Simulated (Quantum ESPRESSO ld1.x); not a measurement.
All-electron atom: the californium ion Cf32+ in [Kr] 4d10 4f14 5s2 5p4 (the NIST ground configuration). All-electron calculation, scalar-relativistic Kohn-Sham, revPBE, spin-unpolarised, spherical densities, point nucleus. Program: ld1.x of Quantum ESPRESSO 7.5.

Radial electron density D(r) = 4 pi r^2 rho(r):

| r (bohr) | D(r) (e/bohr) |
|---|---|
| 0.001122 | 36.17 |
| 0.001275 | 41.92 |
| 0.001449 | 48.38 |
| 0.001647 | 55.57 |
| 0.001887 | 63.99 |
| 0.002144 | 72.61 |
| 0.002437 | 81.82 |
| 0.002792 | 92.06 |
| 0.003173 | 101.9 |
| 0.003607 | 111.7 |
| 0.004099 | 120.9 |
| 0.004696 | 129.8 |
| 0.005338 | 136.6 |
| 0.006067 | 141.6 |
| 0.006895 | 144.4 |
| 0.007899 | 144.6 |
| 0.008978 | 142.4 |
| 0.0102 | 138.3 |
| 0.0116 | 133.2 |
| 0.01329 | 128.3 |
| 0.0151 | 125.7 |
| 0.01716 | 126.9 |
| 0.01966 | 133.4 |
| 0.02235 | 144.8 |
| 0.0254 | 160.0 |
| 0.02887 | 176.0 |
| 0.03308 | 189.9 |
| 0.03759 | 195.8 |
| 0.04273 | 192.8 |
| 0.04856 | 181.7 |
| 0.05563 | 166.3 |
| 0.06323 | 155.5 |
| 0.07186 | 154.4 |
| 0.08233 | 164.9 |
| 0.09358 | 180.0 |
| 0.1064 | 189.7 |
| 0.1209 | 185.1 |
| 0.1385 | 163.9 |
| 0.1574 | 138.5 |
| 0.1789 | 121.3 |
| 0.2033 | 119.8 |
| 0.2329 | 129.9 |
| 0.2647 | 136.4 |
| 0.3009 | 128.7 |
| 0.342 | 106.4 |
| 0.3918 | 76.45 |
| 0.4453 | 52.47 |
| 0.5061 | 36.20 |
| 0.5799 | 24.89 |
| 0.659 | 16.53 |
| 0.749 | 9.441 |
| 0.8513 | 4.338 |
| 0.9753 | 1.426 |
| 1.109 | 0.3672 |
| 1.26 | 0.06703 |
| 1.432 | 0.008309 |
| 1.641 | 0.0005615 |

D(r) has 4 maxima, at r = 0.00747, 0.0385, 0.110, 0.265 bohr, and minima at 0.0156, 0.0685, 0.192 bohr, inside which lie 1.82, 10.77, 30.30 electrons.

Timing: the calculation behind this took 0.72 s of wall time on one thread of Intel Xeon at 2.6 GHz. The host was shared with other jobs, which can slow a run.
